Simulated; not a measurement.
Program: an electronic-structure code.

The input (input.yaml):

```yaml
crystal:
  periodic: [false, false, false]
  atoms:
    - { symbol: Ge, position_ang: [0.020458, 0.027852, -0.022662] }
    - { symbol: F, position_ang: [0.029307, -0.15155, 1.724175] }
    - { symbol: H, position_ang: [1.534286, 0.067994, -0.453793] }
    - { symbol: Cl, position_ang: [-1.076451, 1.703639, -0.802363] }
    - { symbol: Cl, position_ang: [-1.067828, -1.681416, -0.714847] }
magnetization:
  spin_polarized: true
  initial_magnetization: 1
basis:
  gaussian: { orbitals: def2-SVP }
hamiltonian:
  xc: revpbe
md:
  timestep: 0.5
  n_steps: 25
  ensemble: nve
  temperature: 500.0
  initial_velocities: maxwell_boltzmann
  seed: 240902
  masses: [{ species: H, mass: 3.016 }]
```

Run as:

```bash
$ dft run input.yaml --threads 1 --pin off --max-ram 2048MiB --backend cpu --events-out ev --progress --plain --runs-dir out
```

Task: What happens when this is run?

Result: The program refused the input.

```
Error: a molecule whose nuclei and cores have a total charge of 76 cannot have a net charge of 0 together with 1 unpaired electrons
```

Cost: the revPBE/def2-SVP dynamics run behind this (5 atoms in its input) lasted 0.03 s of wall time on one thread of Arm Neoverse V2. The host was shared, so the time is rough. The program was a development build.
